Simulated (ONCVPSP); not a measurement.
Scattering properties, ONCV potential for Li

- Element: lithium
- Generator: ONCVPSP 4.0.1
- Type: optimised norm-conserving Vanderbilt (ONCV)
- Functional: LDA (Perdew-Wang 92)
- Relativity: scalar-relativistic
- Frozen core: [He]
- Valence charge: 1
- Reference configuration: 2s0.5 2p0.5
- Partial waves: 2s: rc 2.05 bohr, ncon 4, nbas 8, qcut 3.7 1/bohr, 1 projector; 2p: rc 4.00 bohr, ncon 4, nbas 7, qcut 1.7 1/bohr, 2 projectors, debl 3.7 Ha; d scattering state at 0.08 Ha: rc 3.75 bohr, ncon 4, nbas 7, qcut 3 1/bohr, 2 projectors, debl 3.2 Ha
- Local potential: polynomial inside 1.40 bohr (lpopt 1, dvloc0 0 Ha)
- Core correction: none

The phase is arctan(r·R′/R) of the radial function R(r), unwrapped; energies in Ha, scanned from -2 to 5 Ha. A pole is an energy at which the radial function vanishes at the test radius. The pseudo phase is shifted by a multiple of π to meet the all-electron one at the reference energy, and phase errors are pseudo minus all-electron; the curves can meet again beyond the range given. Levels narrower than the energy grid can be missing from the lists of poles.

Q: For each channel, where are the poles, and over which energies does the pseudopotential scatter like the atom?

A:

| channel | radius (bohr) | reference energy (Ha) | poles, all-electron | poles, pseudo | unbroken range about the reference energy with phases within 0.05 rad | phase error 1 Ha above the reference energy (rad) |
| --- | --- | --- | --- | --- | --- | --- |
| s | 2.08 | -0.12 | -1.89, 1.72 | 1.10, 3.48 | -1.5 to 0.5 | -0.095 |
| p | 4.07 | -0.05 | 0.17, 1.15, 2.78 | 0.18, 2.14, 3.72 | below 0.2 | +0.331 |
| d | 3.81 | 0.08 | 0.78, 2.33, 4.58 | 0.80, 2.40, 4.88 | below 1.1 | +0.029 |

Note: no bound ghost flagged; GHOST(+) flagged for p at 101.3 eV.

Phases in the d channel:

```
E (Ha)  all-electron  pseudo
 -1.98         1.422   1.422
 -1.80         1.414   1.414
 -1.62         1.404   1.404
 -1.44         1.393   1.393
 -1.26         1.379   1.379
 -1.08         1.362   1.362
 -0.90         1.340   1.340
 -0.72         1.310   1.311
 -0.54         1.267   1.267
 -0.36         1.198   1.198
 -0.18         1.067   1.067
  0.00         0.737   0.737
  0.18        -0.284  -0.284
  0.36        -1.130  -1.128
  0.54        -1.402  -1.399
  0.72        -1.534  -1.529
  0.90        -1.635  -1.624
  1.08        -1.760  -1.732
  1.26        -2.074  -1.944
  1.44        -3.688  -2.971
  1.62        -4.399  -4.266
  1.80        -4.556  -4.508
  1.98        -4.628  -4.602
  2.16        -4.676  -4.657
  2.34        -4.714  -4.700
  2.52        -4.751  -4.739
  2.70        -4.794  -4.784
  2.88        -4.859  -4.849
  3.06        -4.997  -4.989
  3.24        -5.631  -5.629
  3.42        -7.326  -7.316
  3.60        -7.628  -7.617
  3.78        -7.722  -7.710
  3.96        -7.770  -7.756
  4.14        -7.801  -7.786
  4.32        -7.825  -7.808
  4.50        -7.845  -7.825
  4.68        -7.864  -7.839
  4.86        -7.884  -7.852
```

Cost: the ONCVPSP run behind this needed 2.8 s on one thread (processor not recorded).
